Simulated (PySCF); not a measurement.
Point-charge models of `COC[SiH2][SiH2]C(Cl)Cl` against its computed dipole.

Coordinates (GFN2-xTB, Å) and charges (e) from the PBE0/pcSseg-1 density (PySCF):

| atom | x | y | z | Mulliken | IAO | Hirshfeld | ESP-fitted |
| --- | --- | --- | --- | --- | --- | --- | --- |
| C1 | 2.564 | -0.805 | 0.465 | -0.0167 | -0.2005 | -0.0342 | -0.3529 |
| O2 | 1.431 | -0.074 | 0.078 | -0.5647 | -0.3796 | -0.1049 | -0.1741 |
| C3 | 1.548 | 0.589 | -1.174 | -0.2245 | -0.3236 | -0.0879 | -0.1337 |
| Si4 | -0.237 | 1.230 | -1.435 | +0.3405 | +0.4509 | +0.2434 | +0.2304 |
| Si5 | -1.182 | -0.343 | -0.015 | +0.4617 | +0.4921 | +0.2088 | +0.2823 |
| C6 | -3.114 | -0.270 | -0.200 | -0.4655 | -0.3757 | -0.0650 | -0.5191 |
| Cl7 | -3.865 | -1.384 | 0.955 | -0.0830 | -0.0702 | -0.0592 | -0.0335 |
| Cl8 | -3.671 | 1.386 | 0.128 | -0.0938 | -0.0801 | -0.0592 | -0.0337 |
| H9 | 3.436 | -0.150 | 0.574 | +0.1018 | +0.1303 | +0.0425 | +0.1426 |
| H10 | 2.799 | -1.587 | -0.268 | +0.0957 | +0.1262 | +0.0405 | +0.1397 |
| H11 | 2.331 | -1.263 | 1.424 | +0.1278 | +0.1611 | +0.0548 | +0.1661 |
| H12 | 2.317 | 1.366 | -1.117 | +0.1311 | +0.1359 | +0.0369 | +0.1015 |
| H13 | 1.864 | -0.123 | -1.946 | +0.1256 | +0.1276 | +0.0342 | +0.0870 |
| H14 | -0.538 | 1.209 | -2.876 | -0.0539 | -0.1020 | -0.0743 | -0.0690 |
| H15 | -0.285 | 2.645 | -1.049 | -0.0369 | -0.0916 | -0.0706 | -0.0635 |
| H16 | -1.000 | -0.132 | 1.421 | -0.0105 | -0.0797 | -0.0714 | -0.0285 |
| H17 | -0.899 | -1.751 | -0.326 | -0.0422 | -0.1007 | -0.0768 | -0.0429 |
| H18 | -3.509 | -0.535 | -1.179 | +0.2077 | +0.1796 | +0.0428 | +0.3012 |

Q: Form Σ q r in debye for every column and set it beside the full dipole.

A: The full density gives (4.07, -0.51, -1.85) D, 4.50 D in size; dipole vectors point from the negative to the positive end.

```tsv
scheme	μx	μy	μz	size (D)	share of the full size (%)	angle to the full dipole (°)
Mulliken	5.30	-0.33	-2.45	5.84	130	3
IAO	4.03	-0.27	-2.07	4.54	101	4
Hirshfeld	2.67	-0.10	-0.86	2.81	63	8
ESP-fitted	4.09	-0.55	-1.95	4.56	101	1
```

Q: Which set comes closest?

A: Length of the difference vector: ESP-fitted 0.11 D, IAO 0.33 D, Mulliken 1.38 D, Hirshfeld 1.76 D. Closest: ESP-fitted. ESP charges are fitted to the potential around the molecule, whose slowest-falling term is the dipole's. 

Q: What is left for the Hirshfeld atoms' own dipoles?

A: The shares of the density sum to the whole, so what Σ q r misses lies in dipoles about the nuclei. The atomic dipoles sum to (4.07, -0.51, -1.85) − (2.67, -0.10, -0.86) = (1.40, -0.41, -0.99) D, 1.76 D in size.

Q: With the origin at the mean of the coordinates, (0.000, 0.000, -0.363) Å, which are the largest single terms, by size, of the Hirshfeld dipole along the direction of the full one?

A: Si5 -1.18, Cl7 +1.10, Cl8 +1.05, C6 +0.89, C3 -0.70 D; all 18 atoms together +2.78 D. The single terms depend on the origin, their sum doesn't.

Q: Give the size of the full dipole in other units.

A: 4.50 D = 1.769 au = 0.936 e·Å = 15.00 × 10⁻³⁰ C·m.

Geometry: GFN2-xTB, one conformer, isolated molecule.

Shape of the structure used: `[CH3:1][O:2][CH2:3][SiH2:4][SiH2:5][CH:6]([Cl:7])[Cl:8]`: C1–O2–C3–Si4 172°, O2–C3–Si4–Si5 -23°, C3–Si4–Si5–C6 -170°, Si4–Si5–C6–Cl7 -176°.

Cost: the PBE0/pcSseg-1 NMR shielding run behind this (18 atoms in its input) needed 92 s of wall time on one thread of Arm Neoverse N1, with a peak memory of 0.95 GiB. The host was shared with other jobs.
